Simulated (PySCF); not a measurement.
1,2,2-trisilylethylsilane (C₂H₁₄Si₄), SMILES [SiH3]C([SiH3])C([SiH3])[SiH3].

Coordinates come from a ωB97X-D3(BJ)/def2-SVP optimisation. One conformer was computed; it need not be the lowest.

Two levels are set side by side: TDA-PBE/def2-SVPD (PySCF) and TDA-LC-ωPBE/def2-SVPD (PySCF). Vertical, same geometry. The lowest singlet is HOMO→LUMO 99 % with PBE and HOMO→LUMO 70 %, HOMO→LUMO+1 18 % with the other functional; states are paired by order. Differences are taken from unrounded values.

```tsv
quantity	TDA-LC-ωPBE	TDA-PBE	TDA-PBE minus TDA-LC-ωPBE
lowest singlet excitation (eV)	7.73	6.05	-1.68
lowest triplet excitation (TDA) (eV)	7.26	5.82	-1.44
```

Functionals without exact exchange tend to place singlet excitations lower, as here. Differences between two approximate levels are no errors against the true value.

Rough cost on one machine, each run with all the roots and properties that it gave: TDA-LC-ωPBE against TDA-PBE about 5 times.
